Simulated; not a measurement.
Input:
A basis named .json is the Basis Set Exchange file of that set.

Input:
```yaml
crystal:
  periodic: [false, false, false]
  atoms:
    - {symbol: B, position_ang: [-0.00000000, -0.00000000, -0.58802649]}
    - {symbol: N, position_ang: [0.00000000, 0.00000000, 0.67320422]}
    - {symbol: H, position_ang: [-0.00000000, -0.00000000, -1.77229711]}
basis:
  gaussian:
    orbitals: aug-cc-pVQZ
    fitting: {mean_field: def2-universal-jkfit, correlation: aug-cc-pVQZ-RIFIT.json}
total_charge: -1
magnetization: {spin_polarized: false}
correlation: {method: mp2, electrons: outside_noble_gas}
```

What final total energy does it print?

-80.05743 Eh (RI-MP2/aug-cc-pVQZ). The basis has 206 functions.
